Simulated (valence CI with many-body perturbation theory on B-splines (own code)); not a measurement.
Ladder of approximations for Hs⁷⁵⁺

Calculated by valence CI with perturbative core correlation (CI+MBPT): five valence electrons over a frozen Dirac-Fock core [Ar] 3d10, a basis of 9 s, 9 p, 8 d, 6 f, 3 g, 1 h functions for each j, with the one-electron correlation potential Σ1 (screened to all orders), the two-electron term Σ2, the three-electron term Σ3, Breit, model QED; selected single and double excitations, second order for the rest (own B-spline code, finite nucleus).

The last digits are not significant, and no measured levels were compared; by estimate large intervals hold to a few tenths of a per cent, small ones and those within an open d or f shell to about a per cent. Among the levels kept, up to 560 cm⁻¹ of a level comes from second order outside the variational space, and about a tenth of that is noise between levels of different J, which matters for small intervals.

Each rung adds one term. CI alone is the Dirac-Coulomb CI over the frozen core; QED comes last and gives the full result, which names the levels. Energies are above (4s^2 4p1/2^2 4p3/2) J=3/2 on the same rung, in Ry.

Levels are named by their leading jj configuration (3d3/2^4 stands for four electrons in 3d with j = 3/2), which in mixed levels can hold well under half, so a name can repeat and another be missing. Letters in brackets count levels of one name in rising energy.

```tsv
Level	CI alone
(4s^2 4p1/2^2 4d3/2) J=3/2	20.970
(4s^2 4p1/2^2 4d5/2) J=5/2	32.552
(4s^2 4p1/2^2 4f5/2) J=5/2	54.836
(4s^2 4p1/2 4p3/2^2) J=3/2	55.907
(4s^2 4p1/2 4p3/2^2) J=5/2	56.640
(4s^2 4p1/2 4p3/2^2) J=1/2	57.418
(4s^2 4p1/2^2 4f7/2) J=7/2	58.638
(4s 4p1/2^2 4p3/2^2) J=5/2	70.762
(4s 4p1/2^2 4p3/2^2) J=1/2	72.702
(4s 4p1/2^2 4p3/2^2) J=3/2	72.853
(4s^2 4p1/2 4p3/2 4d3/2) J=5/2 [a]	76.719
(4s^2 4p1/2 4p3/2 4d3/2) J=3/2 [a]	76.852
(4s^2 4p1/2 4p3/2 4d3/2) J=1/2 [a]	76.835
(4s^2 4p1/2 4p3/2 4d3/2) J=7/2	77.432
(4s^2 4p1/2 4p3/2 4d3/2) J=5/2 [b]	79.381
(4s^2 4p1/2 4p3/2 4d3/2) J=3/2 [b]	79.723
```

(1) What do these energies become with core correlation, Breit and QED?

(2) How does the ionisation energy move along the ladder, and which term matters most?

## Answers

(1) (4s^2 4p1/2^2 4d3/2) J=3/2 20.770 (-0.1997); (4s^2 4p1/2^2 4d5/2) J=5/2 32.183 (-0.3693); (4s^2 4p1/2^2 4f5/2) J=5/2 54.341 (-0.4948); (4s^2 4p1/2 4p3/2^2) J=3/2 55.425 (-0.4825); (4s^2 4p1/2 4p3/2^2) J=5/2 56.128 (-0.5121); (4s^2 4p1/2 4p3/2^2) J=1/2 56.924 (-0.4943); (4s^2 4p1/2^2 4f7/2) J=7/2 58.059 (-0.5785); (4s 4p1/2^2 4p3/2^2) J=5/2 70.226 (-0.5366); (4s 4p1/2^2 4p3/2^2) J=1/2 72.147 (-0.5543); (4s 4p1/2^2 4p3/2^2) J=3/2 72.261 (-0.5918); (4s^2 4p1/2 4p3/2 4d3/2) J=5/2 [a] 76.018 (-0.7009); (4s^2 4p1/2 4p3/2 4d3/2) J=3/2 [a] 76.154 (-0.6985); (4s^2 4p1/2 4p3/2 4d3/2) J=1/2 [a] 76.156 (-0.6791); (4s^2 4p1/2 4p3/2 4d3/2) J=7/2 76.705 (-0.7272); (4s^2 4p1/2 4p3/2 4d3/2) J=5/2 [b] 78.589 (-0.7912); (4s^2 4p1/2 4p3/2 4d3/2) J=3/2 [b] 78.913 (-0.8094).

(2) CI alone 5982.9, + Σ1 5984.7, + Σ2 5985.5, + Σ3 5985.0, + Breit 5978.9, + QED 5977.5 eV. The largest step is Breit, -6.1 eV. NIST lists 5980 ± 100 eV (theoretical).

Run time: the calculation behind this took 4.3 min on one thread of Arm Neoverse V1. The host was shared with other jobs.
